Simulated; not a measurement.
Reactions of `CSBO`.

Isolated molecules relaxed with PBE0-D4/def2-TZVP; ΔE leaves out vibrations. CCSD(T)/CBS is the MP2 limit (def2-TZVPP, def2-QZVPP) plus CCSD(T) − MP2 in def2-TZVPP, frozen cores. This one scheme is used for every species. DFT in def2-TZVPP. def2 core potentials past Kr. For Cd, Te outer-core shells are correlated without core-valence functions, which leaves a few kJ/mol of doubt a bond. Each species was taken in one conformer, which may not be the lowest.

| reaction | r2SCAN-D4 (kJ/mol) | CCSD(T)/CBS(def2) (kJ/mol) |
| --- | --- | --- |
| `CSBO` + `CN(C)[Si]Cl` → `CSBCl` + `CN(C)[Si]O` | 46 | 45 |
| `CSBO` + `FCC1CO1` → `CSB(O)CF` + `C1CO1` | -13 | -10 |
| `CSBO` + SiH₄ → `CSB[SiH3]` + H₂O | 121 | 116 |
| `CSBO` + H–F → `OBF` + CH₃SH | -79 | -75 |
| `CSBO` + `[OH][Cd][SH]` → `C[S][Cd][OH]` + `OBS` | 13 | 14 |
| `CSBO` + `CC(C)(C)N([SiH3])[SiH3]` → `OBN([SiH3])[SiH3]` + `CSC(C)(C)C` | -71 | -76 |
| `CSBO` + `BC[SiH2]S` → `BC[SiH2]BO` + `CSS` | 182 | 184 |
| `CSBO` + H₂Te → `OB[TeH]` + CH₃SH | 27 | 22 |
| `CSBO` + `O=C([SiH3])S` → `O=C([SiH3])BO` + `CSS` | 126 | 109 |
| `CSBO` + `O[SiH](F)S[SiH2]Cl` → `CO[SiH](F)S[SiH2]Cl` + `OBS` | 44 | 44 |

Largest T1 diagnostic: 0.017, for `O=C([SiH3])S`.

Wall times of runs on species here: PBE0-D4/def2-TZVP vibrational analysis (20 runs), 0.8 s to 4.1 min each. They ran on 2 to 4 threads of various Arm Neoverse and Intel Xeon processors (where recorded). Some shared hosts; development build.
